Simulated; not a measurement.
Reaction (formal exchange of groups at the Si–C bond): `F/C(Cl)=C\[SiH3]` + `[F][GeH2][SiH3]` → `[F][GeH2][SiH2][SiH3]` + `C=C(F)Cl`

Computed with an electronic-structure code on PBE0-D4/def2-TZVP structures; ΔE is electronic, products minus reactants. CCSD(T)/CBS adds triple-zeta CCSD(T) − MP2 to the extrapolated MP2 energy (def2 sets, frozen cores). For Ge outer-core shells are correlated without core-valence functions, which leaves a few kJ/mol of doubt a bond. Scalar relativity is left out up to krypton. One conformer a species, not always the lowest.

```
          level  ΔE (kJ/mol)
CCSD/def2-TZVPP         -1.8
   HF/CBS(def2)          6.1
```

Question: What does CCSD(T)/CBS give? (Estimate.)

Answer: Computed: -2.9 kJ/mol. The listed levels differ from it by 1.1, 9.0 kJ/mol.

Largest T1 diagnostic among the species: 0.013.

CCSD(T)/CBS has its own doubt, a few kJ/mol and more with outer-core shells, so smaller differences from it don't rank the levels.

Wall-clock times of runs on species here: PBE0-D4/def2-TZVP vibrational analysis (2 runs), 73 to 82 s each. They ran on 2 threads of AMD EPYC 7R13 (where recorded). Some shared hosts; development build.
